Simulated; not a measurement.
The francium ion Fr52+, configuration [Ar] 3d10 4s2 4p5. Method: Dirac Kohn-Sham, PBE, spin-unpolarised, spherical densities, point nucleus; open shells are shared between the two j in proportion to 2j + 1; computed with a radial shooting solver on a logarithmic mesh with Libxc functionals.

Radial electron density D(r) = 4 pi r^2 rho(r):

r (bohr),D(r) (e/bohr)
0.001329,25.39
0.00169,34.53
0.002148,46.15
0.002731,60.36
0.003444,76.25
0.004378,93.88
0.005566,110.8
0.007075,124.1
0.008923,130.8
0.01134,129.8
0.01442,122.6
0.01833,116.1
0.0233,119.3
0.02939,135.7
0.03736,157.0
0.0475,162.9
0.06038,144.4
0.07614,123.8
0.0968,129.3
0.1231,147.0
0.1564,127.5
0.1989,75.01
0.2508,44.52
0.3188,35.91
0.4053,20.03
0.5152,4.967
0.6498,0.5004
0.826,0.01417

D(r) has 3 maxima, at r = 0.00974, 0.0446, 0.127 bohr, and minima at 0.0195, 0.0825 bohr, inside which lie 2.05, 10.94 electrons.

Timing: the run behind this took 0.14 s on one thread (processor not recorded).
